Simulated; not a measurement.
The thallium ion Tl3+, configuration [Xe] 4f14 5d10. Method: scalar-relativistic Kohn-Sham, PBE, spin-polarised, spherical densities, point nucleus; computed with a radial shooting solver on a logarithmic mesh with Libxc functionals.

Normalised radial functions P(r) = r R(r), r in bohr:

r              4f       5p       6s
0.0008355  0.0000   0.0020   0.0304
0.001123   0.0000   0.0033   0.0375
0.00151    0.0000   0.0054   0.0458
0.00203    0.0000   0.0087   0.0553
0.00273    0.0000   0.0141   0.0653
0.00367    0.0000   0.0228   0.0751
0.004934   0.0000   0.0364   0.0830
0.006634   0.0000   0.0574   0.0862
0.00892    0.0001   0.0886   0.0810
0.01199    0.0003   0.1324   0.0627
0.01599    0.0009   0.1875   0.0286
0.0215     0.0025   0.2506  -0.0231
0.02891    0.0070   0.3018  -0.0828
0.03887    0.0188   0.3053  -0.1271
0.05226    0.0476   0.2142  -0.1208
0.07026    0.1126   0.0023  -0.0376
0.09447    0.2444  -0.2750   0.0992
0.127      0.4771  -0.4380   0.1879
0.1708     0.8175  -0.2689   0.1061
0.2296     1.1988   0.2247  -0.1272
0.3087     1.4685   0.6254  -0.2685
0.415      1.4678   0.4236  -0.0855
0.5579     1.1771  -0.3447   0.2813
0.7501     0.7431  -1.0419   0.3988
1.009      0.3576  -1.1381   0.0535
1.356      0.1247  -0.7413  -0.4869
1.823      0.0295  -0.3057  -0.7910
2.451      0.0042  -0.0762  -0.6937
3.295      0.0003  -0.0102  -0.3770
4.43       0.0000  -0.0006  -0.1180
5.957      0.0000  0.0000  -0.0187

4f: eigenvalue -143.42 eV, 0 radial nodes, <r> = 0.468 bohr, 90 % of the charge inside 0.745 bohr. 5p: eigenvalue -105.46 eV, 3 radial nodes at r = 0.0704, 0.203, 0.495 bohr, <r> = 1.01 bohr, 90 % of the charge inside 1.45 bohr. 6s (empty): eigenvalue -35.016 eV, 5 radial nodes at r = 0.0190, 0.0766, 0.197, 0.445, 1.04 bohr, <r> = 2.18 bohr, 90 % of the charge inside 3.12 bohr.

The run behind this took 0.33 s of wall time on one thread (processor not recorded).
